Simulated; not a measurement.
Reactions of CH₄O₂Se, SMILES `OC(O)[SeH]`.

Isolated molecules relaxed with PBE0-D4/def2-TZVP; ΔE leaves out vibrations. CCSD(T)/CBS adds triple-zeta CCSD(T) − MP2 to the extrapolated MP2 energy (def2 sets, frozen cores). This one scheme is used for every species. DFT in def2-TZVPP. B3LYP here is the variant with VWN-RPA as its local correlation; programs differ in this. def2 core potentials past Kr. For Se, Sn outer-core shells are correlated without core-valence functions, which leaves a few kJ/mol of doubt a bond. Scalar relativity is left out up to krypton. One conformer a species, not always the lowest.

| reaction | B3LYP-D4 (eV) | HF/CBS(def2) (eV) | PBE0-D4 (eV) |
| --- | --- | --- | --- |
| `OC(O)[SeH]` + `C[SiH2][AlH][AlH2]` → `[AlH2][AlH][SeH]` + `C[SiH2]C(O)O` | -1.60 | -1.79 | -1.52 |
| `OC(O)[SeH]` + `[SeH][SnH3]` → `[SeH][SnH2][SeH]` + `OCO` | -1.39 | -1.56 | -1.38 |
| `OC(O)[SeH]` + `CO[SiH2]F` → `F[SiH2]OC[SeH]` + `OCO` | -0.14 | -0.16 | -0.13 |
| `OC(O)[SeH]` + `[Cl][SnH2][Cl]` → `[Cl][SnH]([Cl])[SeH]` + `OCO` | -1.37 | -1.50 | -1.35 |
| `OC(O)[SeH]` + `C1CO1` → `[SeH]C1CO1` + `OCO` | -0.07 | -0.15 | -0.06 |
| `OC(O)[SeH]` + `FC1([SiH3])O[SiH2]1` → `FC1([SeH])O[SiH2]1` + `OC(O)[SiH3]` | 0.08 | 0.05 | 0.08 |

Q: Give the CCSD(T)/CBS values in the same order. (Best estimate.)

A: The calculation gave: -1.67, -1.47, -0.16, -1.44, -0.10, 0.06 eV.

Largest T1 diagnostic: 0.015, for `FC1([SiH3])O[SiH2]1`.

Wall times of runs on species here (5 to 13 atoms): PBE0-D4/def2-TZVPP single point (16 runs), 1 to 4.2 s each; PBE0-D4/def2-TZVP vibrational analysis (12 runs), 15 s to 2.7 min each. They ran on 2 to 4 threads of various AMD EPYC, Arm Neoverse and Intel Xeon processors (where recorded). Some hosts were shared with other jobs. The program was a development build.
